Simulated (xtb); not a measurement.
The aim was a calculation of C2H4N, doublet, at a GFN2-xTB geometry, atoms displaced at random by about 0.06 Å a coordinate with GFN2-xTB (xtb).

The xtb input:
```
$ xtb mol.xyz --gfn 2 --chrg 0 --uhf 1 --ohess --alpb ch2cll2 --json

# file mol.xyz
7

C      1.08527757    -0.35251324    -0.18399919
N      0.02753495     0.45237529    -0.08176999
C     -1.16243568     0.07570119     0.27664080
H      1.27244824    -1.26179232    -0.41675051
H      2.05157384     0.33672161    -0.30509159
H     -1.97641241     0.58055381     0.05434029
H     -1.30333917    -0.91328873     0.97304480
```

The log (banner, timings and long lists left out):

```
   ID    Z sym.   atoms
    1    6 C      1, 3
    2    7 N      2
    3    1 H      4-7

           -------------------------------------------------
          |                Calculation Setup                |
           -------------------------------------------------

########################################################################
[ERROR] Program stopped due to fatal error
-2- Could not setup defaults
-1- solv_model_loadInternalParam: solvent: 'ch2cll2' is not parametrized
########################################################################
```

Problem. Find the mistake and give the fix.

Solution. The solvent name is misspelt. The program stops before any SCF cycle: `-1- solv_model_loadInternalParam: solvent: 'ch2cll2' is not parametrized`. Mend: a solvent from the ALPB list, or none as in the mended run.
```diff
-$ xtb mol.xyz --gfn 2 --chrg 0 --uhf 1 --ohess --alpb ch2cll2 --json
+$ xtb mol.xyz --gfn 2 --chrg 0 --uhf 1 --ohess --json
```
The mended run optimises the displaced geometry in the gas phase and converges to -9.14387 Eh at the relaxed minimum.
